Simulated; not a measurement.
Results of a calculation; reference values are marked as such.
Problem. The mean radii <r> (bohr) of the occupied orbitals of an atom or ion are listed with their occupations. Level of theory: Dirac Kohn-Sham, exchange-only PBE, spin-unpolarised, spherical densities, finite nucleus; Fermi nuclear charge, rms radius of each element as measured or else 0.836 A^(1/3) + 0.57 fm (a radial shooting solver on a logarithmic mesh with Libxc functionals).

| orbital | occ. | <r> |
|---|---|---|
| 1s1/2 | 2 | 0.01201 |
| 2s1/2 | 2 | 0.04948 |
| 2p1/2 | 2 | 0.03951 |
| 2p3/2 | 4 | 0.05089 |
| 3s1/2 | 2 | 0.1294 |
| 3p1/2 | 2 | 0.1208 |
| 3p3/2 | 4 | 0.1412 |
| 3d3/2 | 4 | 0.1211 |
| 3d5/2 | 6 | 0.1270 |
| 4s1/2 | 2 | 0.2791 |
| 4p1/2 | 2 | 0.2759 |
| 4p3/2 | 4 | 0.3146 |
| 4d3/2 | 4 | 0.3082 |
| 4d5/2 | 6 | 0.3192 |
| 4f5/2 | 6 | 0.3016 |
| 4f7/2 | 8 | 0.3069 |
| 5s1/2 | 2 | 0.5641 |
| 5p1/2 | 2 | 0.5795 |
| 5p3/2 | 4 | 0.6561 |
| 5d3/2 | 4 | 0.7070 |
| 5d5/2 | 6 | 0.7308 |
| 6s1/2 | 2 | 1.128 |
| 6p1/2 | 2 | 1.199 |
| 5f5/2 | 4 | 0.8779 |
| 6p3/2 | 4 | 1.348 |

Name the element and its charge. Open shells, if any, fill j = l - 1/2 first.

Solution. Z = 100, fermium, charge +10: Fm10+ in [Rn] 5f4. The 1s radius gives Z: for a bare nucleus <r> = (2 gamma + 1)/(2Z) with gamma = sqrt(1 - (Z/c)^2), 0.01184 bohr for Z = 100, and screening makes it slightly larger (0.01201 here). The occupations add up to 90, and the charge is Z minus that.

The calculation behind this needed 0.19 s (wall time) on one thread (processor not recorded).
